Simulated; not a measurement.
Consider the cleavage of the B–B bond: `BB[SiH2]O` + `F[SiH2][SeH]` → `B[Se][SiH2]F` + `B[SiH2]O`.

Program: an electronic-structure code. Geometries: PBE0-D4/def2-TZVP. ΔE: electronic, gas phase. CBS: MP2 limit from def2 TZ/QZ plus the TZ coupled-cluster correction, frozen cores. Functionals use def2-TZVPP. B3LYP here is the variant with VWN-RPA as its local correlation; programs differ in this. For Se outer-core shells are correlated without core-valence functions, which leaves a few kJ/mol of doubt a bond. Scalar relativity is left out up to krypton. Each species was taken in one conformer, which may not be the lowest. Close contacts that the SMILES don't draw, and that count in the energies: H···B 1.34 Å in `BB[SiH2]O`.

```tsv
level	ΔE (kcal/mol)
PBE0-D4	-8.6
B3LYP-D4	-14.9
ωB97M-V	-10.7
B2PLYP	-14.8
HF/def2-TZVPP	-32.1
SCS-MP2/def2-TZVPP	-16.4
CCSD(T)/def2-TZVPP	-13.9
MP2/CBS(def2)	-10.8
```

(1) What does CCSD(T)/CBS give? (Best estimate.)

Largest T1 diagnostic among the species: 0.013.

Answers

(1) The calculation gave: -12.5 kcal/mol. The listed levels differ from it by 3.9, -2.4, 1.8, -2.3, -19.6, -3.9, -1.4, 1.7 kcal/mol.

In def2-TZVPP, CCSD(T) changes the Hartree–Fock value by +18.2 kcal/mol (the triples alone add +2.7 kcal/mol) and MP2 changes it by +19.9 kcal/mol. From PBE to PBE0 (25 % exact exchange), in def2-TZVPP and without D4, ΔE moves by −3.1 kcal/mol.

CCSD(T)/CBS has its own doubt, a few kJ/mol and more with outer-core shells, so smaller differences from it don't rank the levels.

Wall times of runs on species here (6 to 10 atoms): PBE0-D4/def2-TZVPP single point (4 runs), 1.2 to 4.2 s each on 2 to 4 threads; wB97M-V/def2-TZVPP single point (4 runs), 3.9 to 15 s each on 2 to 4 threads; PBE0-D4/def2-TZVP relaxation (4 runs), 19 to 35 s each on 2 to 4 threads; PBE0-D4/def2-TZVP vibrational analysis (3 runs), 49 s to 1.9 min each on 2 threads. They ran on Arm Neoverse V2 or Intel Xeon Platinum 8581C (where recorded). Some hosts were shared, and the program was a development build.
